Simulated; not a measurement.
Reactions of `F[SiH]([SiH3])[CH2][AlH2]`.

Gas-phase electronic energies from the program, PBE0-D4/def2-TZVP geometries. CCSD(T)/CBS is the MP2 limit (def2-TZVPP, def2-QZVPP) plus CCSD(T) − MP2 in def2-TZVPP, frozen cores. This one scheme is used for every species, atoms too. DFT in def2-TZVPP. No spin–orbit coupling; open shells (•) take unrestricted orbitals. Spin–orbit coupling would lower the free atoms: a little for Al, C, F, Si. For Se outer-core shells are correlated without core-valence functions, so the limit isn't a true one: a few kJ/mol of doubt a bond, and 10 to 20 or more in all where bonds break to atoms. Scalar relativity is left out up to krypton. Each species was taken in one conformer, which may not be the lowest.

| reaction | CCSD(T)/CBS(def2) (kJ/mol) |
| --- | --- |
| `F[SiH]([SiH3])[CH2][AlH2]` + `CSC(C)C` → `CS[SiH](F)[SiH3]` + `CC(C)[CH2][AlH2]` | -28 |
| `F[SiH]([SiH3])[CH2][AlH2]` + `NC[SiH2]S` → `NC[SiH2]S[SiH3]` + `F[SiH2][CH2][AlH2]` | -64 |
| `F[SiH]([SiH3])[CH2][AlH2]` + `OCS` → `[AlH2][CH2]OCS` + `F[SiH2][SiH3]` | 118 |
| `F[SiH]([SiH3])[CH2][AlH2]` + CH₃SH → `CS[SiH](F)[SiH3]` + `[CH3][AlH2]` | ? |
| `F[SiH]([SiH3])[CH2][AlH2]` → Al• + C• + F• + 8 H• + 2 Si• | ? |
| `F[SiH]([SiH3])[CH2][AlH2]` + `CC[SiH2]F` → `CC[SiH](F)[SiH3]` + `F[SiH2][CH2][AlH2]` | 6 |
| `F[SiH]([SiH3])[CH2][AlH2]` + PH₃ → `F[SiH]([SiH3])P` + `[CH3][AlH2]` | 5 |
| `F[SiH]([SiH3])[CH2][AlH2]` + `C=C=C(O)Cl` → `C=C=C(Cl)O[SiH3]` + `F[SiH2][CH2][AlH2]` | -86 |
| `F[SiH]([SiH3])[CH2][AlH2]` + H₂Se → `[SiH3][SeH]` + `F[SiH2][CH2][AlH2]` | -62 |
| `F[SiH]([SiH3])[CH2][AlH2]` → `C[SiH2][Al]([F])[SiH3]` | ? |

Q: Fill in the missing values. (An estimate is asked.)

A: Computed: `F[SiH]([SiH3])[CH2][AlH2]` + CH₃SH → `CS[SiH](F)[SiH3]` + `[CH3][AlH2]`: -41.7 kJ/mol; `F[SiH]([SiH3])[CH2][AlH2]` → Al• + C• + F• + 8 H• + 2 Si•: +4202.4 kJ/mol; `F[SiH]([SiH3])[CH2][AlH2]` → `C[SiH2][Al]([F])[SiH3]`: -47.6 kJ/mol.

Largest T1 diagnostic: 0.018, for Al•.

Wall times of runs on species here (3 to 16 atoms): PBE0-D4/def2-TZVPP single point (21 runs), 0.35 to 12 s each on 2 to 4 threads, plus one NVIDIA H100 GPU for one of the runs; CCSD(T)/def2-TZVPP single point (21 runs), 1 s to 27 min each on 2 to 4 threads, plus one NVIDIA H100 GPU for 2 of the runs. They ran on various AMD EPYC, Arm Neoverse and Intel Xeon processors (where recorded). Some hosts and some GPUs were shared, and the program was a development build.
